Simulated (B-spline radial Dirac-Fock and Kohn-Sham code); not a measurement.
Level of theory: ΔSCF Dirac-Fock with Breit, self-energy and vacuum polarisation, finite nucleus, configuration average; an atomic code on a B-spline grid. Free atoms and ions in their tabulated ground configurations, energies from the vacuum level.

**Question.** Order these levels by binding energy, lowest first.
A. Lr⁷⁺ 5d5/2
B. Mo⁶⁺ 3d5/2
C. Zr⁵⁺ 3d3/2
D. Sr⁶⁺ 3p3/2
E. Fm⁵⁺ 5p3/2
F. Ir⁷⁺ 4d3/2

**Answer.** C (257.7 eV), A (277.8 eV), B (326.7 eV), E (354.7 eV), D (369.7 eV), F (431.4 eV).

Values without a named source are computed, but for edge energies of neutral atoms, which are taken from tables.
